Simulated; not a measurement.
Species: Ce V. Configuration: [Kr] 4d9.5 5s2 5p6 6p0.5 (fractional occupations, a model configuration).

All-electron calculation, scalar-relativistic Kohn-Sham, LDA (Slater exchange, Perdew-Zunger correlation), spin-unpolarised, spherical densities, point nucleus. Program: a radial shooting solver on a logarithmic mesh with Libxc functionals.

Energy parts (Ry):
| part | energy |
|---|---|
| total | -17697.3603 |
| kinetic | 18755.0646 |
| electron-nucleus | -42678.0573 |
| Hartree | 6626.8756 |
| exchange-correlation | -401.2431 |

Orbitals (lengths in bohr, moments of r in powers of bohr; r(90%) holds 90 % of the orbital's charge):
orbital,occ.,eigenvalue (Ry),r(90%),<r^4>,<r>,<1/r>
1s,2,-2960.819,0.0443,1.780e-06,0.02459,63.29
2s,2,-477.5812,0.163,0.0002938,0.1053,14.59
2p,6,-428.3461,0.150,0.0002148,0.09240,13.82
3s,2,-106.0354,0.409,0.01196,0.2790,5.293
3p,6,-90.37702,0.415,0.01248,0.2769,5.014
3d,10,-68.08048,0.397,0.01035,0.2537,4.759
4s,2,-24.49777,0.910,0.2979,0.6340,2.228
4p,6,-19.34510,0.973,0.3860,0.6697,2.059
4d,9.5,-11.91459,1.10,0.6148,0.7318,1.809
5s,2,-6.12061,2.04,7.564,1.435,0.9303
5p,6,-4.69278,2.31,12.26,1.609,0.8195
6p,0.5,-1.88907,4.82,237.5,3.442,0.3778

The highest occupied level is 6p at -25.702 eV. The density falls to 0.001 e/bohr^3 at r = 3.90 bohr.

Run time: the run behind this took 0.13 s on one thread (processor not recorded).
